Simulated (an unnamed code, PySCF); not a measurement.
Molecule: CaCl, net charge 0, doublet state. 
Geometry from a B3LYP-D3(BJ)/def2-TZVP (unnamed code) optimisation:
```xyz
2

Ca     0.0000     0.0000    -1.1231
Cl     0.0000     0.0000     1.3213
```
Charge 0, spin multiplicity 2.

Wanted: vertical ionisation energy (to the singlet state of charge +1; each state is the SCF solution reached for its spin), in eV. Cores are frozen in MP2, double hybrids, RPA and coupled cluster. Open shells: UHF or UKS. Spin-orbit coupling is left out. Frozen are the shells of the preceding noble gas and the d and f shells that filled before the atom's block. The outer core of K, Ca and their heavier congeners is not correlated, a term that matters for these elements. No relativistic terms. Basis-set limits of correlation are two-point, X^-3; Hartree-Fock from the larger set. [CCSD(T)-MP2]/basis is that difference in the basis named.

```json
[
 {"level": "PBE0/def2-TZVPD", "program": "unnamed code", "vertical ionisation energy (eV)": "6.05"},
 {"level": "CAM-B3LYP/def2-TZVPD", "program": "unnamed code", "vertical ionisation energy (eV)": "6.17"},
 {"level": "MP2/def2-TZVPPD", "program": "unnamed code", "vertical ionisation energy (eV)": "5.82"},
 {"level": "SCS-MP2/def2-TZVPPD", "program": "unnamed code", "vertical ionisation energy (eV)": "5.81"},
 {"level": "SCS-MP2/def2-QZVPPD", "program": "unnamed code", "vertical ionisation energy (eV)": "5.79"},
 {"level": "CCSD/def2-SVPD", "program": "unnamed code", "vertical ionisation energy (eV)": "5.83"},
 {"level": "CCSD/def2-TZVPPD", "program": "unnamed code", "vertical ionisation energy (eV)": "5.84"},
 {"level": "CCSD/CBS(def2-TZVPPD,def2-QZVPPD)", "program": "unnamed code", "vertical ionisation energy (eV)": "5.83"},
 {"level": "RI-MP2/CBS(def2-TZVPPD,def2-QZVPPD)+[CCSD(T)-MP2]/def2-SVPD", "program": "unnamed code", "vertical ionisation energy (eV)": "5.82"}
]
```

For comparison, minus the highest occupied orbital energy (PySCF): 3.72 eV at M06-L/def2-TZVPD, 4.62 eV at MN15/def2-TZVPD, 3.93 eV at BP86/def2-TZVPD.
